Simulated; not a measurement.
Reactions of `C[SiH](Cl)CF`.

Calculated with an electronic-structure code (gas phase, PBE0-D4/def2-TZVP geometries, no zero-point term in ΔE). CCSD(T)/CBS is the MP2 limit (def2-TZVPP, def2-QZVPP) plus CCSD(T) − MP2 in def2-TZVPP, frozen cores. This one scheme is used for every species. Functionals use def2-TZVPP. def2 core potentials past Kr. For Br, In, W outer-core shells are correlated without core-valence functions, which leaves a few kJ/mol of doubt a bond. Scalar relativity is left out up to krypton. One conformer a species, not always the lowest.

```csv
reaction,CCSD/CBS(def2) (kcal/mol),ωB97X-V (kcal/mol),HF/CBS(def2) (kcal/mol),MP2/CBS(def2) (kcal/mol)
`C[SiH](Cl)CF` + BH₃ → `B[SiH](C)CF` + HCl,30.4,30.1,34.1,33.1
`C[SiH](Cl)CF` + `[OH][W]([OH])([OH])([F])([Cl])[Cl]` → `C[SiH](F)CF` + `[OH][W]([OH])([OH])([Cl])([Cl])[Cl]`,-3.8,-0.4,-1.0,-7.5
`C[SiH](Cl)CF` + CH₃OH → `CO[SiH](C)Cl` + `CF`,-29.9,-29.1,-33.2,-30.6
`C[SiH](Cl)CF` + `[OH][In]([Cl])[Br]` → `O[SiH](Cl)CF` + `[CH3][In]([Cl])[Br]`,-17.3,-16.5,-18.9,-17.5
`C[SiH](Cl)CF` + H₂O → `C[SiH](O)Cl` + `CF`,-28.7,-28.4,-33.6,-28.8
`C[SiH](Cl)CF` + `CS[SiH](F)Cl` → `C[Si@@H](Cl)S[Si@@H](F)Cl` + `CCF`,-26.6,-26.1,-25.8,-28.4
`C[SiH](Cl)CF` + `BCB(C)F` → `FC[SiH](F)Cl` + `BCB(C)C`,2.9,4.2,3.4,2.4
`C[SiH](Cl)CF` + `[NH2][In]([OH])[SH]` → `FC[SiH](S)Cl` + `[CH3][In]([NH2])[OH]`,12.3,12.5,15.7,11.3
`C[SiH](Cl)CF` + `OC=S` → `C[SiH](Cl)OC=S` + `CF`,-27.2,-25.8,-30.5,-27.9
`C[SiH](Cl)CF` + H₂ → `C[SiH2]Cl` + `CF`,-9.1,-8.0,-14.8,-7.1
```

Problem. Give the CCSD(T)/CBS values in the same order. (An estimate is asked.)

Solution. Computed: 30.2, -4.7, -29.6, -16.7, -28.1, -26.8, 3.1, 11.9, -26.9, -7.9 kcal/mol.

Largest T1 diagnostic: 0.022, for `[OH][W]([OH])([OH])([Cl])([Cl])[Cl]`.

Wall times of runs on species here (2 to 15 atoms): PBE0-D4/def2-TZVPP single point (28 runs), 0.05 to 13 s each on 2 to 4 threads, plus one NVIDIA H100 GPU for 3 of the runs; PBE0-D4/def2-TZVP vibrational analysis (19 runs), 0.15 s to 3.7 min each on 2 to 4 threads, plus one NVIDIA H100 GPU for 2 of the runs. They ran on various AMD EPYC, Arm Neoverse and Intel Xeon processors (where recorded). Some hosts and some GPUs were shared with other jobs. The program was a development build.
